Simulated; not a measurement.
Reactions of `N=[C](Cl)[AlH][F]`.

Computed with an electronic-structure code on PBE0-D4/def2-TZVP structures; ΔE is electronic, products minus reactants. CCSD(T)/CBS is the MP2 limit (def2-TZVPP, def2-QZVPP) plus CCSD(T) − MP2 in def2-TZVPP, frozen cores. This one scheme is used for every species. For Br outer-core shells are correlated without core-valence functions, which leaves a few kJ/mol of doubt a bond. Scalar relativity is left out up to krypton. Each species was taken in one conformer, which may not be the lowest.

(1) Order these by ΔE at CCSD(T)/CBS, lowest first. (Best estimate.)
A. `N=[C](Cl)[AlH][F]` + H₂ → `N=[CH][AlH][F]` + HCl
B. `N=[C](Cl)[AlH][F]` + `COC(C)C` → `CC(C)[O][AlH][F]` + `CC(=N)Cl`
C. `N=[C](Cl)[AlH][F]` + H–F → `N=C(F)Cl` + `[F][AlH2]`
D. `N=[C](Cl)[AlH][F]` + `O[SiH3]` → `[F][AlH][O][SiH3]` + `N=CCl`
E. `N=[C](Cl)[AlH][F]` + `OB(Br)O[SiH3]` → `O[B](O[SiH3])[AlH][F]` + `N=C(Cl)Br`
F. `N=[C](Cl)[AlH][F]` + `N[SiH2]N` → `N[SiH2][NH][AlH][F]` + `N=CCl`
G. `N=[C](Cl)[AlH][F]` + CH₃OH → `C[O][AlH][F]` + `N=CCl`

Largest T1 diagnostic: 0.014, for `O[B](O[SiH3])[AlH][F]`.

## Answers

(1) B (-205.0 kJ/mol), D (-148.5 kJ/mol), G (-122.0 kJ/mol), F (-87.9 kJ/mol), A (-30.5 kJ/mol), C (+77.1 kJ/mol), E (+190.5 kJ/mol).

Wall times of runs on species here: PBE0-D4/def2-TZVP vibrational analysis (19 runs), 0.15 s to 3.2 min each. They ran on 2 to 4 threads of various AMD EPYC, Arm Neoverse and Intel Xeon processors (where recorded), plus one NVIDIA H100 GPU for 2 of the runs. Some shared hosts and GPUs; development build.
